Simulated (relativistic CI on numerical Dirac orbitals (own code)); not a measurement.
**Sensitivity of the levels of Rn8+ to α and to the nuclear radius**

These numbers are calculated, not measured: Dirac-Coulomb-Breit CI, orbitals from a KLI potential per configuration, derivatives by finite differences, unscaled Slater integrals, QED left out (own radial code, finite nucleus).

Configurations in the expansion (outside the closed core [Xe] 4f14): 5d¹⁰, 5d⁹6s, 5d⁹5f, 5d⁹6p. Double excitations out of closed p, d and f shells are left out; levels of such configurations are missing from the list, as are those of other unlisted configurations, and high levels can miss mixing partners.

With x = (α/α₀)² − 1 an excitation energy changes as ω = ω₀ + qx; K = 2q/ω₀ is the relative enhancement. Terms are leading LS components, so labels can repeat. The field-shift factor is F = δν/δ⟨r²⟩ for the transition from the lowest level.

Lowest level 5d¹⁰ ¹S0.

| Level | ω₀ (cm⁻¹) | q (cm⁻¹) | K | F (GHz/fm²) |
| --- | --- | --- | --- | --- |
| 5d⁹6s ³D3 | 284845 | -156800 | -1.1 | 356 |
| 5d⁹6s ³D2 | 290848 | -153100 | -1.05 | 349 |
| 5d⁹6s ³D1 | 321850 | -121100 | -0.753 | 361 |
| 5d⁹6s ¹D2 | 326835 | -119100 | -0.729 | 352 |
| 5d⁹6p ³P°2 | 411908 | -125500 | -0.609 | 58.3 |
| 5d⁹6p ³F°3 | 415301 | -125600 | -0.605 | 58.4 |
| 5d⁹6p ³F°2 | 449356 | -90350 | -0.402 | 62.2 |
| 5d⁹6p ³D°1 | 455532 | -84490 | -0.371 | 59.5 |
| 5d⁹6p ³F°4 | 468230 | -48330 | -0.206 | 34.3 |
| 5d⁹6p ¹D°2 | 473632 | -50340 | -0.213 | 35.4 |
| 5d⁹6p ¹P°1 | 474811 | -49750 | -0.21 | 36.6 |
| 5d⁹6p ³D°3 | 478326 | -48000 | -0.201 | 34.4 |
| 5d⁹6p ³P°0 | 498964 | -12560 | -0.0503 | 38.3 |

At this charge configurations can still be misplaced by up to about 7 % of their energy. Levels and lines within the n = 5 or 6 shells can be off by up to 10 % or somewhat more, and those that change n by about 2 %, since core polarisation is missing. Levels that differ in their count of f electrons can be misplaced by several ten thousand cm⁻¹, since the correlation energy of f electrons is missing or only estimated; rates across such gaps can be off by orders of magnitude.
